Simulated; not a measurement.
The same redistribution along the group Mg, Zn, Cd.

Isolated molecules relaxed with PBE0-D4/def2-TZVP; ΔE leaves out vibrations. CCSD(T)/CBS is the MP2 limit (def2-TZVPP, def2-QZVPP) plus CCSD(T) − MP2 in def2-TZVPP, frozen cores. DFT in def2-TZVPP. Elements past krypton have def2 core potentials. For Cd, Mg, Sc outer-core shells are correlated without core-valence functions, which leaves a few kJ/mol of doubt a bond. Scalar relativity is left out up to krypton. One conformer a species, not always the lowest.

```
                                                                                 reaction  MP2/CBS(def2) (kJ/mol)  ωB97X-V (kJ/mol)  CCSD/CBS(def2) (kJ/mol)  LDA (SPW92) (kJ/mol)  CCSD(T)/CBS(def2) (kJ/mol)
`[NH2][Mg][O][SiH3]` + `C[O][Sc]([OH])[OH]` → `[OH][Sc]([OH])[O][SiH3]` + `C[O][Mg][NH2]`                      18                16                       16                    19                          18
`[NH2][Zn][O][SiH3]` + `C[O][Sc]([OH])[OH]` → `[OH][Sc]([OH])[O][SiH3]` + `C[O][Zn][NH2]`                      12                11                       11                    12                          11
`[NH2][Cd][O][SiH3]` + `C[O][Sc]([OH])[OH]` → `[OH][Sc]([OH])[O][SiH3]` + `C[O][Cd][NH2]`                      11                11                       10                    11                          10
```

Largest T1 diagnostic: 0.016, for `C[O][Zn][NH2]`.

Wall-clock times of runs on species here (9 to 10 atoms): PBE0-D4/def2-TZVPP single point (8 runs), 0.9 to 3.6 s each; CCSD(T)/def2-TZVPP single point (6 runs), 92 s to 4.7 min each. They ran on 2 to 4 threads of various AMD EPYC, Arm Neoverse and Intel Xeon processors (where recorded). Some hosts were shared with other jobs. The program was a development build.
